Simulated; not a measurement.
Coupled-cluster diagnostics for Cu(IH)(SiH3) (C3H7CuN2Si).

Geometry of the singlet (r2SCAN-D4/def2-SVP):

```xyz
14

C    -0.448    0.224   -0.193
C    -2.022    1.765   -0.814
C    -2.519    0.532   -1.119
Cu    1.144   -0.582    0.485
N    -0.776    1.544   -0.259
N    -1.547   -0.372   -0.732
Si    3.053   -1.543    1.300
H    -0.150    2.270    0.073
H    -2.447    2.757   -0.945
H    -3.463    0.235   -1.568
H    -1.620   -1.379   -0.828
H     4.335   -0.795    1.011
H     3.356   -2.933    0.788
H     3.104   -1.723    2.800
```

Correlated methods freeze 19 core orbitals.

Q: Estimate the CCSD(T) correlation energy, the shares of MP2 and (T), T1 and the reference's ⟨S²⟩ for: charge 0, singlet, own geometry in def2-SVP; and the rough time on 4 threads of Arm Neoverse N1 on a shared host.

A: 
```csv
state,basis,correlation (eV),MP2 share (%),(T) share (%),T1,⟨S²⟩ (pure),wall time
"charge 0, singlet, own geometry",def2-SVP,-33.302,95.1,4.2,0.020,0.00 (0.00),70 s
```
Customary marks for T1 are 0.02 (closed shells), 0.045 (open shells) and about 0.05 (3d metals). T1 exceeds 0.02 in 1 of 1 rows and 0.045 in 0; the higher it lies, the less the single-reference result can be trusted.
